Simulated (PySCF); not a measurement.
Input for PySCF:
```python
from pyscf import gto, scf, dft

mol = gto.Mole()
mol.atom = '''
    Si    1.452001    0.713131    0.002700
    C     0.275225   -0.851402   -0.154369
    Si   -1.590838   -0.283641    0.075171
    H     2.648895   -0.131284   -0.219921
    H     1.164084    1.655239   -1.069476
    H     1.345452    1.276829    1.340952
    H     0.535913   -1.592399    0.599404
    H     0.405962   -1.321266   -1.127686
    H    -1.962220    0.631126   -0.995017
    H    -1.780852    0.252716    1.415410
    H    -2.064860   -1.675413   -0.107654
'''
mol.basis = 'def2-sv(p)'
mol.charge = 1
mol.spin = 1
mol.verbose = 4
mol.symmetry = True
mol.build()

mf = dft.UKS(mol)
mf.xc = 'tpss'
mf.kernel()
mf.analyze()
```

### Question
Predict the total energy from TPSS/def2-SV(P) (PySCF).

### Answer
-621.3750 Eh

### Question
Predict the number of basis functions from TPSS/def2-SV(P).

### Answer
66

### Question
Estimate the <S^2> that TPSS/def2-SV(P) returns for this input.

### Answer
0.755

### Question
Predict the HOMO energy from TPSS/def2-SV(P).

### Answer
-13.45 eV

These values belong to the state on which the SCF converged, which isn't shown to be the lowest.
